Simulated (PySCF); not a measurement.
# C6H10FO: g tensor and hyperfine couplings

Species: C6H10FO (doublet state).
SMILES with atom numbers: `[CH3:1][O:2][C@H:3]([F:4])[C@@H:5]1[CH:6][CH2:7][CH2:8]1` (hydrogens: H9, H10, H11 on C1; H12 on C3; H13 on C5; H14 on C6; H15, H16 on C7; H17, H18 on C8)

Cartesian coordinates in Å at the GFN2-xTB level; atoms count from 1:
```
atom  x, y, z in Å
C1     2.9909   -0.0996    0.3994
O2     1.7358    0.5567    0.4120
C3     0.7614   -0.0550   -0.3265
F4     1.0717    0.0354   -1.6836
C5    -0.5806    0.6412   -0.0794
C6    -1.2385    0.3198    1.2096
C7    -2.4230   -0.3028    0.5738
C8    -1.7940    0.0127   -0.7978
H9     2.8997   -1.1189    0.7915
H10    3.6432    0.4870    1.0416
H11    3.4045   -0.1367   -0.6123
H12    0.7001   -1.1418   -0.1298
H13   -0.4122    1.7055   -0.2804
H14   -0.9179    0.4223    2.2249
H15   -3.3775    0.1953    0.7710
H16   -2.5682   -1.3676    0.7851
H17   -1.5458   -0.8601   -1.3968
H18   -2.3583    0.7130   -1.4072
```

The hyperfine couplings belong to this conformer and change with its torsions.

The calculation used UKS B3LYP, pcH-1 on C F H O, non-relativistic, mean-field spin-orbit, GIAO (PySCF 2.14.0). One conformer (not necessarily the lowest) at the GFN2-xTB geometry, without solvent, vibrations or thermal averaging. The geometry wasn't refined by DFT: couplings that depend on bond lengths, twists or pyramidal angles can differ widely from those at the functional's own minimum. Stability of the SCF solution: not tested.

```
g1, g2, g3                      : 2.00225, 2.00278, 2.00296
g_iso                           : 2.00266
Form of g                       : rhombic: the two nearest values differ by 25 % of g3 − g1
⟨S²⟩                            : 0.7542 (exact 0.7500)
α and β electrons               : 32, 31
HOMO–LUMO gap, α and β orbitals : 6.71, 6.42 eV
Total energy                    : -409.65570 Eh
Basis functions                 : 300
```

Hyperfine couplings atom by atom, in MHz; T1 to T3 are the principal values of the dipolar part:

```
atom  isotope  a_iso     T1     T2     T3  Mulliken spin population
  C1      13C    1.1   -0.3   -0.3    0.6                      0.00
  O2      17O    0.7   -0.5    0.1    0.4                      0.00
  C3      13C   83.0   -4.8   -4.2    8.9                      0.04
  F4      19F   12.3  -16.1  -13.9   30.0                      0.00
  C5      13C  -34.4   -2.5   -0.1    2.6                     -0.08
  C6      13C   95.4  -80.5  -79.1  159.6                      1.01
  C7      13C  -35.6   -2.8    0.6    2.2                     -0.09
  C8      13C    4.9   -1.5   -1.2    2.7                      0.01
  H9       1H    0.0   -1.0   -0.9    1.8                      0.00
 H10       1H    0.3   -0.7   -0.6    1.3                      0.00
 H11       1H   -0.1   -0.7   -0.6    1.3                      0.00
 H12       1H   -3.4   -5.1   -1.8    6.8                      0.00
 H13       1H  110.0   -4.7   -3.7    8.3                      0.05
 H14       1H  -63.0  -38.2   -0.2   38.4                     -0.04
 H15       1H  121.7   -4.7   -3.8    8.6                      0.05
 H16       1H  121.3   -4.6   -3.6    8.1                      0.05
 H17       1H   -4.4   -2.6   -2.3    4.9                      0.00
 H18       1H   -4.0   -2.6   -2.3    5.0                      0.00
```

The Mulliken spin populations are largest on C6 (+1.01), C7 (-0.09) and C5 (-0.08). No atom but C6 exceeds +0.15. The positive populations add up to 1.21 and the negative ones to -0.21, together 2S = 1. The angles at C6 add up to 359.8°, so it is planar; its axial dipolar tensor and the negative coupling of its proton fit spin in a p orbital normal to that plane.

Axes: g2 points within 8° of the C6–C7 bond and g3 points within 6° of the C5–C6 bond.

Under fast tumbling the dipolar parts average out, and these isotropic splittings remain (the largest six): 1 × 1H (H15, I = 1/2, 2 lines) with 4.34 mT, 1 × 1H (H16, I = 1/2, 2 lines) with 4.33 mT, 1 × 1H (H13, I = 1/2, 2 lines) with 3.93 mT, 1 × 1H (H14, I = 1/2, 2 lines) with 2.25 mT, 1 × 19F (F4, I = 1/2, 2 lines) with 0.44 mT and 1 × 1H (H17, I = 1/2, 2 lines) with 0.16 mT.

The 13C coupling of C6 (95.4 MHz) shows only in satellite lines or after enrichment, since that isotope makes up about 1.07 % of natural carbon.

Hardware: Arm Neoverse N1, one thread, shared host. Cost: 1.9 min of wall time.
